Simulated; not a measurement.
The mean radii <r> (bohr) of the occupied orbitals of an atom or ion are listed with their occupations. Method: scalar-relativistic Kohn-Sham, PBE, spin-unpolarised, spherical densities, finite nucleus; Fermi nuclear charge, rms radius of each element as measured or else 0.836 A^(1/3) + 0.57 fm; computed with a radial shooting solver on a logarithmic mesh with Libxc functionals.

orbital  occ.      <r>
1s          2  0.01323
2s          2  0.05549
2p          6  0.05199
3s          2   0.1432
3p          6   0.1479
3d         10   0.1347
4s          2   0.3094
4p          6   0.3340
4d         10   0.3462
4f         14   0.3404
5s          2   0.6396
5p          6   0.7210
5d         10   0.8434
6s          2    1.418
6p          6    1.773
7s          1    3.776
5f          6    1.411

Name the element and its charge.

Answer. Z = 94, plutonium, charge +1: Pu+ in [Rn] 5f6 7s1. The 1s radius gives Z: for a bare nucleus <r> = (2 gamma + 1)/(2Z) with gamma = sqrt(1 - (Z/c)^2), 0.01306 bohr for Z = 94, and screening makes it slightly larger (0.01323 here). The occupations add up to 93, and the charge is Z minus that.

The calculation behind this needed 0.23 s (wall time) on one thread (processor not recorded).
